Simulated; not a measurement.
Ideal-gas functions of CH5OSSi (`CO[SiH2][S]`) radical at 500 K and 1 bar, from a frequency run at PBE0-D4/def2-TZVP.

Molar mass 93.2 g/mol, point group C1 (symmetry number 1), electronic degeneracy 2, moments of inertia 56.834, 192.591, 234.018 u Å². Harmonic wavenumbers (cm⁻¹, unscaled): 86, 93, 178, 288, 439, 502, 707, 783, 866, 898, 1151, 1182, 1213, 1479, 1495, 1498, 2179, 2254, 3022, 3088, 3131.

Use S(trans) = R[1.5 ln M + 2.5 ln T − 1.1517]; rotational temperatures θ = 24.2544 K / I; S(rot) = R[ln(√π/σ · √(T³/θAθBθC)) + 1.5]; for each mode x = 1.438777 ν̃/T, S = R[x/(eˣ − 1) − ln(1 − e⁻ˣ)] and H = RT x/(eˣ − 1); 1 cm⁻¹ = 0.0119627 kJ/mol; R = 8.31446 J/(mol·K).

Q: By hand: the entropy, in J/(mol·K).

A: Translation 176.2. Rotation: θ = 0.4268, 0.1259, 0.1036 K, giving 116.3. Vibration, mode by mode: 19.95, 19.30, 13.97, 10.11, 6.90, 5.94, 3.71, 3.12, 2.59, 2.41, 1.35, 1.26, 1.17, 0.63, 0.60, 0.60, 0.11, 0.10, 0.01, 0.01, 0.01, in all 93.8. Electronic 5.8. Sum 392.1 J/(mol·K).

Q: By hand: H − E and G − E in kJ/mol, counted from the electronic energy.

A: Zero-point energy ½ × 26532 × 0.0119627 = 158.7; thermal vibration 23.6; translation, rotation and pV give 4 RT = 16.6. H − E = 198.9 kJ/mol, and G − E = 198.9 − 500 × 392.1/1000 = 2.8 kJ/mol.

Vibration gives 24 % of the entropy, 39.2 J/(mol·K) of it from the modes under 150 cm⁻¹: soft modes count most, and the harmonic formula is weakest for them. The sum counts one conformer and one mirror image; others add a mixing term.

Wall times of runs on this molecule (9 atoms): PBE0-D4/def2-TZVP relaxation, 84 s; PBE0-D4/def2-TZVP vibrational analysis, 1.9 min. They ran on 4 threads of Arm Neoverse V1. The hosts were shared with other jobs. The program was a development build.
